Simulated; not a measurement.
`OB(Cl)C[SiH3]` + `BB(C)Cl` → `OB(Cl)Cl` + `BB(C)C[SiH3]`  (redistribution)

Calculated with an electronic-structure code (gas phase, PBE0-D4/def2-TZVP geometries, no zero-point term in ΔE). CCSD(T)/CBS is the MP2 limit (def2-TZVPP, def2-QZVPP) plus CCSD(T) − MP2 in def2-TZVPP, frozen cores. This one scheme is used for every species. DFT in def2-TZVPP. Each species was taken in one conformer, which may not be the lowest.

`OB(Cl)C[SiH3]`:

Cartesian coordinates in Å:
```
O -0.333 2.161 -0.384
B -0.096 0.923 -0.865
Cl -0.906 0.423 -2.374
C 0.821 -0.066 -0.104
Si -0.163 -1.235 0.998
H -0.945 2.671 -0.922
H 1.389 -0.696 -0.793
H 1.517 0.477 0.542
H -0.965 -0.462 1.983
H -1.083 -2.067 0.181
H 0.765 -2.131 1.737
```

`BB(C)Cl`:

Cartesian coordinates in Å:
```
B -1.535 0.532 0.169
B 0.086 0.238 0.354
C 1.079 -0.589 -0.512
Cl 0.686 0.992 1.848
H -1.931 1.517 -0.388
H -2.368 -0.194 0.633
H 2.093 -0.183 -0.493
H 1.135 -1.590 -0.064
H 0.755 -0.723 -1.546
```

`OB(Cl)Cl`:

Cartesian coordinates in Å:
```
O 1.034 -0.313 0.168
B -0.154 0.265 -0.060
Cl -0.211 1.987 -0.338
Cl -1.643 -0.676 -0.081
H 0.975 -1.263 0.311
```

`BB(C)C[SiH3]`:

```xyz
15

B     2.012   -0.647   -0.046
B     0.386   -0.564   -0.344
C    -0.114   -0.405   -1.831
C    -0.664   -0.542    0.811
Si   -0.980    1.248    1.312
H     2.584   -1.704   -0.016
H     2.705    0.319    0.124
H     0.563   -0.796   -2.593
H    -0.193    0.675   -2.020
H    -1.113   -0.821   -1.996
H    -0.341   -1.039    1.732
H    -1.638   -0.946    0.512
H    -2.023    1.306    2.370
H     0.264    1.870    1.838
H    -1.448    2.048    0.148
```

```json
{"level": "r2SCAN-D4", "ΔE (kcal/mol)": "6.4", "difference from CCSD(T)/CBS": "-0.5"}
{"level": "PBE0-D4", "ΔE (kcal/mol)": "6.3", "difference from CCSD(T)/CBS": "-0.6"}
{"level": "ωB97X-V", "ΔE (kcal/mol)": "6.7", "difference from CCSD(T)/CBS": "-0.2"}
{"level": "ωB97M-V", "ΔE (kcal/mol)": "6.6", "difference from CCSD(T)/CBS": "-0.3"}
{"level": "B2PLYP", "ΔE (kcal/mol)": "7.1", "difference from CCSD(T)/CBS": "0.2"}
{"level": "PBE", "ΔE (kcal/mol)": "6.4", "difference from CCSD(T)/CBS": "-0.5"}
{"level": "HF/def2-TZVPP", "ΔE (kcal/mol)": "8.5", "difference from CCSD(T)/CBS": "1.6"}
{"level": "MP2/def2-TZVPP", "ΔE (kcal/mol)": "6.6", "difference from CCSD(T)/CBS": "-0.3"}
{"level": "SCS-MP2/def2-TZVPP", "ΔE (kcal/mol)": "6.8", "difference from CCSD(T)/CBS": "-0.1"}
{"level": "CCSD/def2-TZVPP", "ΔE (kcal/mol)": "6.9", "difference from CCSD(T)/CBS": "0.0"}
{"level": "CCSD(T)/def2-TZVPP", "ΔE (kcal/mol)": "6.8", "difference from CCSD(T)/CBS": "-0.1"}
{"level": "HF/def2-QZVPP", "ΔE (kcal/mol)": "8.4", "difference from CCSD(T)/CBS": "1.5"}
{"level": "SCS-MP2/def2-QZVPP", "ΔE (kcal/mol)": "6.9", "difference from CCSD(T)/CBS": "0.0"}
{"level": "HF/CBS(def2)", "ΔE (kcal/mol)": "8.4", "difference from CCSD(T)/CBS": "1.5"}
{"level": "MP2/CBS(def2)", "ΔE (kcal/mol)": "6.7", "difference from CCSD(T)/CBS": "-0.2"}
{"level": "CCSD/CBS(def2)", "ΔE (kcal/mol)": "7.0", "difference from CCSD(T)/CBS": "0.1"}
{"level": "CCSD(T)/CBS", "ΔE (kcal/mol)": "6.9", "difference from CCSD(T)/CBS": "0"}
```

Largest T1 diagnostic among the species: 0.012.

In def2-TZVPP, CCSD(T) changes the Hartree–Fock value by −1.7 kcal/mol (the triples alone add −0.1 kcal/mol) and MP2 changes it by −1.9 kcal/mol.

CCSD(T)/CBS has its own doubt, a few kJ/mol and more with outer-core shells, so smaller differences from it don't rank the levels.

Wall-clock times of runs on species here (5 to 15 atoms): PBE0-D4/def2-TZVPP single point (4 runs), 1.8 to 3.3 s each on 2 to 4 threads; CCSD(T)/def2-QZVPP single point, 6 s on one NVIDIA H100 GPU, with 2 threads; B97M-V/def2-TZVPP single point (3 runs), 3.6 to 10 s each on 2 to 4 threads; wB97M-V/def2-TZVPP single point (4 runs), 5 to 13 s each on 2 to 4 threads; MP2/def2-QZVPP single point (3 runs), 15 to 22 s each on 2 to 4 threads; PBE0-D4/def2-TZVP vibrational analysis (3 runs), 54 s to 2.5 min each on 2 to 4 threads. They ran on various AMD EPYC and Arm Neoverse processors (where recorded). Some hosts and some GPUs were shared with other jobs. The program was a development build.
